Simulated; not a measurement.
System: Os, charge 0, multiplicity 5.

Property: ionisation energy (to the sextet state of charge +1; each state is the SCF solution reached for its spin), in eV. Correlated levels leave the core frozen; radicals and triplets are spin-unrestricted; no spin-orbit term is included. The frozen core is the preceding noble-gas configuration, with the filled d and f shells of earlier blocks. Elements after Kr use the def2 effective core potentials (scalar-relativistic). Basis-set limits of correlation are two-point, X^-3; Hartree-Fock from the larger set. The bracket is a focal-point correction in the basis named.

| level | program | ionisation energy (eV) |
|---|---|---|
| r2SCAN/def2-TZVPD | unnamed code | 8.01 |
| wB97M-V/def2-TZVPD | unnamed code | 8.32 |
| wB97X-V/def2-TZVPD | unnamed code | 8.25 |
| B2PLYP/def2-TZVPD | unnamed code | (withheld) |
| MP2/CBS(def2-TZVPPD,def2-QZVPPD) | unnamed code | 8.13 |
| RI-MP2/def2-TZVPPD | unnamed code | 7.88 |
| RI-MP2/def2-QZVPPD | unnamed code | (withheld) |
| SCS-MP2/def2-TZVPPD | unnamed code | 8.09 |
| SCS-MP2/def2-QZVPPD | unnamed code | 8.25 |
| CCSD/def2-QZVPPD | unnamed code | 8.00 |
| CCSD/CBS(def2-TZVPPD,def2-QZVPPD) | unnamed code | (withheld) |
| CCSD(T)/def2-TZVPPD | unnamed code | (withheld) |
| RI-MP2/CBS(def2-TZVPPD,def2-QZVPPD)+[CCSD(T)-MP2]/def2-TZVPPD | unnamed code | 8.22 |
| RI-MP2/CBS(def2-TZVPPD,def2-QZVPPD)+[CCSD(T)-MP2]/def2-QZVPPD | unnamed code | (withheld) |
| CCSD(T)/CBS(def2-TZVPPD,def2-QZVPPD) | unnamed code | 8.26 |

Question: Fill in the missing entries.

Answer: 
- B2PLYP/def2-TZVPD, ionisation energy (eV): 8.18
- RI-MP2/def2-QZVPPD, ionisation energy (eV): 8.03
- CCSD/CBS(def2-TZVPPD,def2-QZVPPD), ionisation energy (eV): 8.10
- CCSD(T)/def2-TZVPPD, ionisation energy (eV): 7.98
- RI-MP2/CBS(def2-TZVPPD,def2-QZVPPD)+[CCSD(T)-MP2]/def2-QZVPPD, ionisation energy (eV): 8.24

The program is an electronic-structure code.
